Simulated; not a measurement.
## Match the barriers

Saddle point of C2H9NSi, singlet (C₂H₉NSi (CN[SiH2]C) → CH₄Si ([CH2][SiH2]) + CH₅N ([CH3][NH2]) (still joined by a long Si–N bond); bonds formed: N2–H5; bonds broken: C4–H5; bonds weakened to dative contacts: Si1–N2), PBE0-D4/def2-TZVP structure:

```xyz
13
angstrom
Si -1.2483 0.2487 0.1633
N 0.6186 0.5403 0.1805
C 1.5074 -0.3674 0.9009
C -1.1624 -0.2463 -1.5474
H 0.3387 0.1898 -0.9388
H -1.4375 -0.7472 1.2544
H -1.7892 1.5713 0.5871
H 0.9173 1.5084 0.2519
H 1.2157 -1.3939 0.6681
H 2.5444 -0.2267 0.5903
H 1.4370 -0.2306 1.9818
H -1.5639 0.4371 -2.2943
H -1.3776 -1.2834 -1.7980
```

Basis: def2-TZVPP, with def2-QZVPP for the basis limit; cores frozen in the correlated methods. Extrapolation: Hartree–Fock as exp(−7.88 √X), correlation as X^−2.97. Four methods, as single points on the PBE0-D4 structures, gave these electronic barriers from the start structure: 2.232, 2.589, 2.692, 3.353 eV.

Question: The methods were, in alphabetical order, HF, MP2, r2SCAN-D4, SPW92. Which gave which? (A judgement: the text doesn't fix the answer.)

Answer: By the calculation: SPW92 2.232; r2SCAN-D4 2.589; MP2 2.692; HF 3.353 eV. For comparison, CCSD(T) at an estimated basis limit (MP2 extrapolated from triple and quadruple zeta, plus CCSD(T) − MP2 in triple zeta) gives 2.737 eV.

T1 diagnostic: at most 0.013.

Labels in which every atom is bracketed show which atoms are joined, not bond orders.

For scale, one of the runs: CCSD(T)/def2-TZVPP, 261 basis functions, launched by `dft run in.yaml --threads 4 --pin off --events-out ev --progress --plain --max-ram 9574MiB`. The run took 2.1 min on 4 CPU threads of an Arm Neoverse V2 (shared host), with 6.2 GiB of host memory at its peak.
